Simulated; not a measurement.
Reactions of `O[SiH]1BO1`.

Gas-phase electronic energies from the program, PBE0-D4/def2-TZVP geometries. CBS: MP2 limit from def2 TZ/QZ plus the TZ coupled-cluster correction, frozen cores. This one scheme is used for every species. DFT in def2-TZVPP. B3LYP here is the variant with VWN-RPA as its local correlation; programs differ in this. One conformer a species, not always the lowest. Close contacts that the SMILES don't draw, and that count in the energies: S···B 2.17 Å in `BC=S`.

```
                                                                 reaction  B3LYP-D4 (kJ/mol)  B2PLYP (kJ/mol)
                    `O[SiH]1BO1` + `CCC(C)CO` → `OC[SiH]1BO1` + `CCC(C)O`                151              156
`O[SiH]1BO1` + `O[SiH](O)C[SiH2]F` → `B1O[SiH2]1` + `O[SiH](O)C[SiH](O)F`                -30              -28
                            `O[SiH]1BO1` + `BC=S` → `B[SiH]1BO1` + `OC=S`                139              149
            `O[SiH]1BO1` + `C[Si](F)(F)F` → `F[SiH]1BO1` + `C[Si](O)(F)F`                 -1                1
          `O[SiH]1BO1` + `C[Si](N)(S)Cl` → `S[SiH]1BO1` + `C[Si](N)(O)Cl`                -13              -14
```

Q: Give the CCSD(T)/CBS values in the same order. (Estimate.)

A: The calculation gave: 161, -30, 157, 1, -12 kJ/mol.

Largest T1 diagnostic: 0.021, for `BC=S`.

Wall times of runs on species here (5 to 18 atoms): PBE0-D4/def2-TZVPP single point (16 runs), 0.75 to 16 s each on 2 to 4 threads, plus one NVIDIA H100 GPU for 3 of the runs; PBE0-D4/def2-TZVP vibrational analysis (11 runs), 20 s to 2.9 min each on 2 to 4 threads. They ran on various AMD EPYC, Arm Neoverse and Intel Xeon processors (where recorded). Some hosts and some GPUs were shared with other jobs. The program was a development build.
